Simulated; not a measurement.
Gas-phase electronic energies from the program, PBE0-D4/def2-TZVP geometries. CCSD(T)/CBS adds triple-zeta CCSD(T) − MP2 to the extrapolated MP2 energy (def2 sets, frozen cores). Functionals use def2-TZVPP. B3LYP here is the variant with VWN-RPA as its local correlation; programs differ in this. HSE06 is defined as in plane-wave codes. One conformer a species, not always the lowest.

`C=C[SiH]([SiH3])Cl` → `C=C[SiH2][SiH2]Cl`  (isomerisation)

`C=C[SiH]([SiH3])Cl`:

Z-matrix (Å, degrees):
```
Si
C 1 1.852
Cl 1 2.071 2 109.7
Si 1 2.340 2 112.4 3 -118.6
H 1 1.487 2 108.3 3 117.3
C 2 1.331 1 122.0 3 -122.8
H 2 1.088 1 119.1 3 59.2
H 4 1.487 1 110.2 2 176.6
H 4 1.487 1 109.4 2 56.6
H 4 1.488 1 110.0 2 -63.0
H 6 1.087 2 121.7 1 2.3
H 6 1.086 2 122.2 1 -177.8
```

`C=C[SiH2][SiH2]Cl`:

Cartesian coordinates in Å:
```
C -1.952 0.908 -0.947
C -1.176 0.669 0.106
Si -0.197 -0.897 0.317
Si 2.091 -0.395 0.291
Cl 2.436 1.035 1.747
H -2.498 1.841 -1.060
H -2.078 0.181 -1.744
H -1.086 1.438 0.871
H -0.498 -1.556 1.618
H -0.515 -1.837 -0.795
H 2.523 0.181 -1.008
H 2.949 -1.567 0.603
```

| level | ΔE (kJ/mol) | difference from CCSD(T)/CBS |
| --- | --- | --- |
| LDA (SPW92) | 8.0 | 1.0 |
| PBE-D4 | 7.2 | 0.2 |
| revPBE-D4 | 7.4 | 0.4 |
| BLYP-D4 | 7.4 | 0.4 |
| r2SCAN-D4 | 7.3 | 0.3 |
| B97M-V | 7.8 | 0.8 |
| PBE0-D4 | 7.0 | 0.0 |
| r2SCAN0-D4 | 7.1 | 0.1 |
| HSE06-D4 | 7.0 | 0.0 |
| BHLYP-D4 | 6.9 | -0.1 |
| CAM-B3LYP-D4 | 7.1 | 0.1 |
| ωB97X-V | 6.8 | -0.2 |
| ωB97M-V | 7.2 | 0.2 |
| B2PLYP | 6.8 | -0.2 |
| PBE-QIDH | 7.1 | 0.1 |
| PBE | 6.7 | -0.3 |
| revPBE | 6.2 | -0.8 |
| r2SCAN | 7.2 | 0.2 |
| PBE0 | 6.5 | -0.5 |
| B3LYP | 6.2 | -0.8 |
| r2SCANh | 7.1 | 0.1 |
| r2SCAN0 | 7.0 | 0.0 |
| BHLYP | 6.1 | -0.9 |
| CAM-B3LYP | 6.5 | -0.5 |
| LC-ωPBE | 6.5 | -0.5 |
| HF/def2-SVP | 5.8 | -1.2 |
| MP2/def2-SVP | 8.1 | 1.1 |
| CCSD/def2-SVP | 7.0 | 0.0 |
| CCSD(T)/def2-SVP | 7.4 | 0.4 |
| HF/def2-TZVPP | 5.4 | -1.6 |
| MP2/def2-TZVPP | 7.8 | 0.8 |
| SCS-MP2/def2-TZVPP | 7.0 | 0.0 |
| CCSD/def2-TZVPP | 6.8 | -0.2 |
| CCSD(T)/def2-TZVPP | 7.3 | 0.3 |
| HF/def2-QZVPP | 5.3 | -1.7 |
| MP2/def2-QZVPP | 7.6 | 0.6 |
| SCS-MP2/def2-QZVPP | 6.8 | -0.2 |
| HF/CBS(def2) | 5.3 | -1.7 |
| MP2/CBS(def2) | 7.5 | 0.5 |
| CCSD/CBS(def2) | 6.5 | -0.5 |
| CCSD(T)/CBS | 7.0 | 0 |

Largest T1 diagnostic among the species: 0.012.

Leaving LDA and LC-ωPBE aside and taking each functional with its dispersion term where it has one, the values spread over 1.0 kJ/mol, from ωB97X-V to B97M-V.

CCSD(T)/CBS has its own doubt, a few kJ/mol and more with outer-core shells, so smaller differences from it don't rank the levels.

Wall-clock times of runs on species here (12 atoms): revPBE-D4/def2-TZVPP single point (2 runs), 1.7 to 2.4 s each; LC-wPBE/def2-TZVPP single point, 2.9 s; CAM-B3LYP-D4/def2-TZVPP single point (2 runs), 4.2 to 5 s each; B3LYP-D4/def2-TZVPP single point (2 runs), 4.4 to 7 s each; MP2/def2-QZVPP single point (2 runs), 21 to 29 s each; PBE0-D4/def2-TZVP vibrational analysis (2 runs), 2.4 to 3.5 min each. They ran on 4 threads of Arm Neoverse V1 or Intel Xeon Platinum 8581C. The hosts were shared with other jobs. The program was a development build.
